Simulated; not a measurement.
Program: an electronic-structure code. Geometries: PBE0-D4/def2-TZVP. ΔE: electronic, gas phase. CCSD(T)/CBS adds triple-zeta CCSD(T) − MP2 to the extrapolated MP2 energy (def2 sets, frozen cores). This one scheme is used for every species. Each species was taken in one conformer, which may not be the lowest.

`C=C[SiH](O)[SiH2]O` + SiH₄ → `O[SiH2][SiH](O)[SiH3]` + `C=C`  (formal exchange of groups at the Si–C bond)

```
                species  CCSD(T)/CBS(def2) energy (Eh)
   `C=C[SiH](O)[SiH2]O`                     -809.49342
                   SiH₄                     -291.46306
`O[SiH2][SiH](O)[SiH3]`                    -1022.47376
                  `C=C`                      -78.48111
```

**Question.** Work out ΔE.

**Answer.** ΔE = (-1022.47376) + (-78.48111) − (-809.49342) − (-291.46306) = 0.00161 Eh = +1.0 kcal/mol.

Largest T1 diagnostic among the species: 0.013.

From PBE to PBE0 (25 % exact exchange), in def2-TZVPP and without D4, ΔE moves by +0.8 kcal/mol.

Wall-clock times of runs on species here: PBE0-D4/def2-TZVP relaxation (4 runs), 2 s to 2.3 min each. They ran on 2 to 4 threads of AMD EPYC 7R13 or Arm Neoverse V1 (where recorded), plus one NVIDIA H100 GPU for one of the runs. Some shared hosts and GPUs; development build.
